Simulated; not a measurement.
Gas-phase electronic energies from the program, PBE0-D4/def2-TZVP geometries. CCSD(T)/CBS is the MP2 limit (def2-TZVPP, def2-QZVPP) plus CCSD(T) − MP2 in def2-TZVPP, frozen cores. Functionals use def2-TZVPP. B3LYP here is the variant with VWN-RPA as its local correlation; programs differ in this. For Se outer-core shells are correlated without core-valence functions, which leaves a few kJ/mol of doubt a bond. Scalar relativity is left out up to krypton. One conformer a species, not always the lowest.

Reaction (ligand exchange at the Si–O bond): `C[SiH2]OC(F)(F)F` + `B[SeH]` → `B[Se][SiH2]C` + `OC(F)(F)F`

(1) Is it downhill or uphill in electronic energy at CCSD(T)/CBS, and by how much? (Estimate.)

(2) What do these levels give: PBE-D4, r2SCAN-D4, PBE0-D4, B3LYP-D4, ωB97X-V, ωB97M-V, r2SCAN, HF/def2-TZVPP, SCS-MP2/def2-TZVPP, HF/def2-QZVPP, HF/CBS(def2), CCSD/CBS(def2)? (Best estimate.)

Largest T1 diagnostic among the species: 0.013.

Results:

(1) Computed: Uphill: ΔE = +32.9 kJ/mol.

(2) Computed: PBE-D4 23.0, r2SCAN-D4 34.3, PBE0-D4 24.4, B3LYP-D4 38.6, ωB97X-V 38.4, ωB97M-V 37.4, r2SCAN 34.6, HF/def2-TZVPP 49.9, SCS-MP2/def2-TZVPP 37.1, HF/def2-QZVPP 51.7, HF/CBS(def2) 51.9, CCSD/CBS(def2) 35.7 kJ/mol.

The D4 term adds −3.6 kJ/mol with B3LYP and −1.8 kJ/mol with PBE0; it sums over pairs of atoms, weighted by their polarisabilities, and B3LYP, whose exchange is more repulsive, gets the larger term. In def2-TZVPP, CCSD(T) changes the Hartree–Fock value by −14.1 kJ/mol (the triples alone add −2.9 kJ/mol) and MP2 changes it by −19.1 kJ/mol.

Wall-clock times of runs on species here (5 to 12 atoms): PBE-D4/def2-TZVPP single point (4 runs), 1.3 to 7 s each on 2 to 4 threads, plus one NVIDIA H100 GPU for one of the runs; CCSD(T)/def2-QZVPP single point, 3.2 min on 2 threads. The processor was Arm Neoverse V2 (where recorded). Some hosts and some GPUs were shared, and the program was a development build.
